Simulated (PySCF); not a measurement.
B(Cl)3(NH3) (BCl₃H₃N), SMILES ClB(Cl)Cl.N (of its parts, which are bonded in the computed structure), neutral, multiplicity 1. Geometry: PBE0-D3(BJ)/def2-SVP. The structure was generated by enumeration; whether it is a known compound was not checked.

Calculation: PBE0-D3(BJ)/def2-SVP in PySCF.

Harmonic wavenumbers (cm⁻¹): 167, 204, 204, 287, 287, 310, 480, 714, 714, 797, 987, 987, 1337, 1593, 1593, 3460, 3592, 3592. Rotational constants (GHz): 2.142, 2.142, 1.507; symmetry number 3.

Work out the zero-point energy and the ideal-gas rigid-rotor harmonic-oscillator thermochemistry at 298.15 K and 1 atm.

ZPE = ½ Σ hcν = ½ × 21306 cm⁻¹ = 127.44 kJ/mol. H − E(el) = 146.89 kJ/mol. Entropy in J/(mol K): translation 169.85, rotation 108.99, vibration 53.29, total 332.13. G − E(el) = 47.86 kJ/mol. Cp = 96.76 J/(mol K).
